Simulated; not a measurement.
A set of 12 reactions (group exchange), with CCSD(T)/CBS values in kJ/mol:

| reaction | ΔE |
| --- | --- |
| `C[N](C)[Y]([OH])[O][SiH3]` + `C=N` → `N=C[SiH3]` + `C[N](C)[Y]([OH])[OH]` | 128.9 |
| `NC1=N[SiH]1S` + CH₄ → `C[SiH]1N=C1N` + H₂S | 68.4 |
| `C[SiH2]CF` + `B1CBO1` → `CC1BOB1` + `FC[SiH3]` | 52.4 |
| `C[SeH]` + `CBF` → `CB(F)[SeH]` + CH₄ | -125.7 |
| `CC(=O)C=O` + `[AlH2][GeH3]` → `O=[CH][GeH2][AlH2]` + `CC=O` | 18.1 |
| `BC(F)BC` + `CC(=O)Br` → `CBC(C)=O` + `BC(F)Br` | 42.9 |
| `O[SiH](F)C[SiH3]` + SiH₄ → `F[SiH]([SiH3])C[SiH3]` + H₂O | 119.5 |
| `O[SiH](Cl)[SiH2]F` + HCl → `F[SiH3]` + `O[SiH](Cl)Cl` | -123.2 |
| `N[SiH2][Al]([OH])[Cl]` + `COCO` → `N[SiH2]CO` + `C[O][Al]([OH])[Cl]` | -150.9 |
| `CC[O][Sn]([CH3])([Cl])[Cl]` + CH₄ → `[CH3][Sn]([CH3])([Cl])[Cl]` + `CCO` | 42.5 |
| `C=C[SiH2][SiH2]Cl` + `C=N` → `C=C[SiH2]C=N` + `[SiH3]Cl` | 11.9 |
| `CB([SiH3])BS` + `CCC(C)Br` → `CC(Br)BS` + `CCB(C)[SiH3]` | -29.5 |

Calculated with an electronic-structure code (gas phase, PBE0-D4/def2-TZVP geometries, no zero-point term in ΔE). CCSD(T)/CBS adds triple-zeta CCSD(T) − MP2 to the extrapolated MP2 energy (def2 sets, frozen cores). This one scheme is used for every species. DFT in def2-TZVPP. B3LYP here is the variant with VWN-RPA as its local correlation; programs differ in this. def2 core potentials past Kr. For Br, Ge, Se, Sn, Y outer-core shells are correlated without core-valence functions, which leaves a few kJ/mol of doubt a bond. Scalar relativity is left out up to krypton. Each species was taken in one conformer, which may not be the lowest. Close contacts that the SMILES don't draw, and that count in the energies: Br···B 2.28 Å in `BC(F)Br`.

Q: Give the mean, mean absolute and largest difference (level minus CCSD(T)/CBS, kJ/mol) for: PBE-D4, r2SCAN-D4, ωB97X-V, ωB97M-V, B2PLYP, PBE, B3LYP, HF/def2-TZVPP, SCS-MP2/def2-TZVPP, CCSD/def2-TZVPP, CCSD(T)/def2-TZVPP, HF/def2-QZVPP, MP2/def2-QZVPP, SCS-MP2/def2-QZVPP. (An estimate is asked.)

A: The calculation gave: 
```csv
level,mean,mean absolute,largest
PBE-D4,0.2,9.4,23.6
r2SCAN-D4,1.3,3.2,-7.2
ωB97X-V,2.1,3.0,8.0
ωB97M-V,-0.2,3.4,7.9
B2PLYP,0.9,2.6,11.4
PBE,0.1,9.2,25.3
B3LYP,1.3,3.9,9.3
HF/def2-TZVPP,4.8,10.6,30.7
SCS-MP2/def2-TZVPP,0.4,5.0,14.2
CCSD/def2-TZVPP,0.9,3.0,7.9
CCSD(T)/def2-TZVPP,0.5,1.9,4.6
HF/def2-QZVPP,5.0,11.0,31.4
MP2/def2-QZVPP,-1.2,4.5,-12.2
SCS-MP2/def2-QZVPP,0.2,4.9,11.9
```

The largest T1 diagnostic in the set is 0.017, for `CBC(C)=O` (customary mark 0.02).

CCSD(T)/CBS is a level of theory with its own doubt, and the functionals carry their triple-zeta basis error, so these figures describe this set and don't rank the functionals.

Wall times of runs on species here (2 to 17 atoms): PBE-D4/def2-TZVPP single point (45 runs), 0.2 to 10 s each on 2 to 4 threads, plus one NVIDIA H100 GPU for 6 of the runs; B97M-V/def2-TZVPP single point (33 runs), 0.55 to 14 s each on 2 to 4 threads, plus one NVIDIA H100 GPU for 5 of the runs; MP2/def2-QZVPP single point (33 runs), 3.8 to 50 s each on 2 to 4 threads, plus one NVIDIA H100 GPU for 6 of the runs; PBE0-D4/def2-TZVP vibrational analysis (31 runs), 0.8 s to 3.5 min each on 2 to 4 threads, plus one NVIDIA H100 GPU for 4 of the runs. They ran on various AMD EPYC, Arm Neoverse and Intel Xeon processors (where recorded). Some hosts and some GPUs were shared, so the times are rough. The program was a development build.
